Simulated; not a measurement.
`C[SiH2]N[SiH2]O` + `[SH][GeH3]` → `O[SiH2][S][GeH3]` + `C[SiH2]N`  (ligand exchange at the Si–N bond)

Gas-phase electronic energies from the program, PBE0-D4/def2-TZVP geometries. CCSD(T)/CBS is the MP2 limit (def2-TZVPP, def2-QZVPP) plus CCSD(T) − MP2 in def2-TZVPP, frozen cores. DFT in def2-TZVPP. B3LYP here is the variant with VWN-RPA as its local correlation; programs differ in this. For Ge outer-core shells are correlated without core-valence functions, which leaves a few kJ/mol of doubt a bond. Scalar relativity is left out up to krypton. Each species was taken in one conformer, which may not be the lowest.

```
             level  ΔE (kJ/mol)  difference from CCSD(T)/CBS
            PBE-D4         -2.5                         -7.7
         r2SCAN-D4          2.5                         -2.7
           PBE0-D4         -0.3                         -5.5
          B3LYP-D4          7.5                          2.3
           ωB97X-V          6.2                          1.0
           ωB97M-V          6.3                          1.1
            B2PLYP          8.3                          3.1
               PBE         -1.8                         -7.0
            r2SCAN          2.3                         -2.9
              PBE0          0.2                         -5.0
             B3LYP          8.8                          3.6
     HF/def2-TZVPP         15.9                         10.7
    MP2/def2-TZVPP          5.3                          0.1
SCS-MP2/def2-TZVPP          9.3                          4.1
   CCSD/def2-TZVPP         11.5                          6.3
CCSD(T)/def2-TZVPP          9.4                          4.2
     HF/def2-QZVPP         17.0                         11.8
    MP2/def2-QZVPP          3.3                         -1.9
SCS-MP2/def2-QZVPP          7.4                          2.2
      HF/CBS(def2)         17.2                         12.0
     MP2/CBS(def2)          1.1                         -4.1
    CCSD/CBS(def2)          7.3                          2.1
       CCSD(T)/CBS          5.2                            0
```

Largest T1 diagnostic among the species: 0.012.

In def2-TZVPP, CCSD(T) changes the Hartree–Fock value by −6.5 kJ/mol (the triples alone add −2.1 kJ/mol) and MP2 changes it by −10.6 kJ/mol.

CCSD(T)/CBS has its own doubt, a few kJ/mol and more with outer-core shells, so smaller differences from it don't rank the levels.

Wall-clock times of runs on species here (6 to 14 atoms): PBE-D4/def2-TZVPP single point (4 runs), 1 to 4.3 s each on 2 to 4 threads, plus one NVIDIA H100 GPU for one of the runs; r2SCAN-D4/def2-TZVPP single point (4 runs), 1.6 to 8 s each on 2 to 4 threads, plus one NVIDIA H100 GPU for one of the runs; MP2/def2-QZVPP single point (4 runs), 7.5 to 18 s each on 2 to 4 threads, plus one NVIDIA H100 GPU for one of the runs; PBE0-D4/def2-TZVP vibrational analysis (2 runs), 33 to 96 s each on 2 threads. They ran on AMD EPYC 7R13 or AMD EPYC 9R45 (where recorded). Some hosts and some GPUs were shared, and the program was a development build.
